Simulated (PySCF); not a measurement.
An unknown shows these calculated signals:

$^{1}$H NMR (400 MHz, computed): δ 9.39 (s, 1H), 8.91 (d, 1H), 8.57 (d, 1H), 7.37 (m, 1H), 3.91 (s, 3H).

$^{13}$C{$^{1}$H} NMR (computed): δ 169.8 (C), 159.6 (CH), 157.3 (CH), 143.9 (CH), 128.4 (C), 127.9 (CH), 52.3 (CH3).

- NMR shieldings at PBE0/pcSseg-1/GIAO
- structure optimised with PBE0-D3(BJ)/def2-SVP
- run in PySCF
- relativity neglected, single conformer, in vacuum, averaged over atoms made equivalent by symmetry, fast rotation or ring inversion

Scale: $^{1}$H, $^{13}$C against TMS (reference shieldings calculated alike).

Problem. Which of these does the molecule contain: a heteroaromatic ring, an ester, an aldehyde, a (CH3)2CH unit, a methoxy group, a C≡C triple bond?

Solution. 
- A heteroaromatic ring: yes.
- An ester: yes (δC 169.8).
- An aldehyde: no.
- A (CH3)2CH unit: no.
- A methoxy group: yes (δC 52.3; δH 3.91 (s)).
- A C≡C triple bond: no.

The data belong to SMILES N1=CC(C(OC)=O)=CC=C1, C$_{7}$H$_{7}$NO$_{2}$; they needn't prove each group on their own.

Carbon signals by region: 1 in the far downfield region (above 160 ppm), 5 in the sp2 and nitrile region (100–160 ppm), 1 at 50–100 ppm. Above 160 ppm: 169.8, ester carbonyl carbon.

Shifts are as computed. Against solution values, carbons near 30 ppm lie about +2 ppm off and those near 130 ppm about +5 ppm. Of 1211 compounds with measured shifts, 218 miss one by over three times the rms of a fit or turn the order of signals round; such compounds aren't used in these exercises. Multiplicities follow the n + 1 count of equivalent neighbours, as no J values were calculated; m marks all less simple cases, F and P coupling included.

The PBE0/pcSseg-1 NMR shielding run behind this (17 atoms in its input) needed 33 s of wall time on one thread (processor not recorded).
